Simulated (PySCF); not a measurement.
acetonitrile (C2H3N), singlet, at a GFN2-xTB geometry.

Here is a job for PySCF.
```python
from pyscf import gto, scf, dft, tdscf

mol = gto.M(
    atom='''
C    -0.014757    0.011163   -1.162762
C     0.003475   -0.002628    0.273792
N     0.017974   -0.013596    1.416241
H    -0.009997    1.041350   -1.516885
H     0.865048   -0.506705   -1.542852
H    -0.913176   -0.490678   -1.520130
''',
    basis='cc-pvdz',
    charge=0,
    spin=0,
    verbose=4,
)

mf = dft.RKS(mol)
mf.xc = 'camb3lyp'
mf.kernel()
td = mf.TDA()
td.nstates = 5
td.kernel()
td.analyze()
```

Predict the dipole moment from CAMB3LYP/cc-pVDZ, TDA run with PySCF.

3.72 D

What is the computed total energy (CAMB3LYP/cc-pVDZ, TDA)?

-132.6859 Eh

Roughly what does it cost on one core?

about 23 core-seconds (a rough figure).
